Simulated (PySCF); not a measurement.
Computed with B3LYP-D3(BJ)/def2-TZVP // BP86-D3(BJ)/def2-SVP (PySCF). All species are isolated molecules in the gas phase. One relaxed conformer stands for a flexible species; it need not be the lowest. B3LYP has the VWN-RPA correlation part, as in Gaussian. 

Reference species: [Ti(CH3)4] (neutral, multiplicity 1).

The coordination number is 4, the charge on the central atom (meta-Löwdin) is 1.30 e and the mean distance from the central atom to its bonded neighbours is 2.071 Å.

After one change: the coordination number hardly moves; the charge on the central atom (meta-Löwdin) falls by 0.06 e; the mean distance from the central atom to its bonded neighbours rises by 0.052 Å.

Question: Name the change that produced these shifts. The new species is one of these.
(A) [Ti(SH)4]
(B) [Ti(CH3)3(SH)]
(C) [Ti(CH3)(SH)3]
(D) [Ti(CH3)2(SH)2]

Answer: B, [Ti(CH3)3(SH)]
